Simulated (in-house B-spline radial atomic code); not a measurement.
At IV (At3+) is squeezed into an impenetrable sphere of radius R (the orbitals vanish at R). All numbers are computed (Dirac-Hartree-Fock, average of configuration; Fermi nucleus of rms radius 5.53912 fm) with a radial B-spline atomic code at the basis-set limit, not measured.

Energies in eV above the free ion in [Xe] 4f14 5d10 6s2 6p2:

| R (bohr) | highest level (eV) | [Xe] 4f14 5d10 6s2 6p2 | [Xe] 4f14 5d9 6s2 6p2 6f1 | [Xe] 4f14 5d10 6s2 6p1 6f1 |
| --- | --- | --- | --- | --- |
| 7.93 | -35.6 | 0.0003271 | 68.25 | 28.37 |
| 6.57 | -35.6 | 0.01009 | 70.84 | 31.23 |
| 5.45 | -35.4 | 0.1445 | 75.78 | 36.46 |
| 4.35 | -34.4 | 1.675 | 87.8 | 48.65 |
| 3.83 | -32.6 | 5.101 | 100.6 | 61.04 |
| 3.12 | -24.7 | 23.24 | 142.5 | 99.39 |
| 2.46 | 1.91 | 103.3 | 271.9 | 213.3 |
| 2.07 | 47.4 | 274.9 | 502.8 | 415.9 |
| 1.68 | 162 | 820.9 | 1161 | 1003 |
| 1.4 | 356 | 1983 | 2473 | 2195 |

(1) Does [Xe] 4f14 5d9 6s2 6p2 6f1 fall below [Xe] 4f14 5d10 6s2 6p2 under compression?

(2) Does [Xe] 4f14 5d10 6s2 6p1 6f1 fall below [Xe] 4f14 5d10 6s2 6p2 under compression?

The highest level is first positive in the row R = 2.46 bohr, pushed up by confinement above the zero of the free ion's potential. Each configuration is held fixed and needn't be the lowest in the sphere.

Results:

(1) No, it stays above over the whole range.

(2) No, it stays above over the whole range.

Time and hardware: 31 timed runs behind this took 0.8 to 1.9 s of wall time each (median 1 s), on one thread (processor not recorded).
